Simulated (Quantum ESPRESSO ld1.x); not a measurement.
The numbers below are computed, except where a source is named.
Q: These are the eigenvalues of the occupied orbitals of an atom or ion with whole-number occupations (hartree). Code: ld1.x of Quantum ESPRESSO 7.5. Model: scalar-relativistic Kohn-Sham, LDA (Slater exchange, VWN5 correlation), spin-polarised, spherical densities, point nucleus.

| orbital | eigenvalue |
|---|---|
| 1s | -3516.3500 |
| 2s | -708.8464 |
| 2p | -618.0847 |
| 3s | -237.0891 |
| 3p | -211.1038 |
| 3d | -186.2817 |
| 4s | -111.2428 |
| 4p | -101.5812 |

Which element is it, and in what charge state? The configuration may be excited. Open shells, if any, are filled with parallel spins first.

A: Z = 84, polonium, charge +48: Po48+ in [Kr]. The list shows which subshells hold electrons but not how many an open one holds; the 1s level, -3516.3 hartree, gives Z - s = 83.9 by -(Z - s)^2/2, which with screening and relativity narrows Z to a few neighbours, and the depths of the outer levels then fix element, charge and occupations together.

Timing: the calculation behind this needed 0.73 s of wall time on one thread of Intel Xeon at 2.6 GHz. The host was shared, so the time is rough.
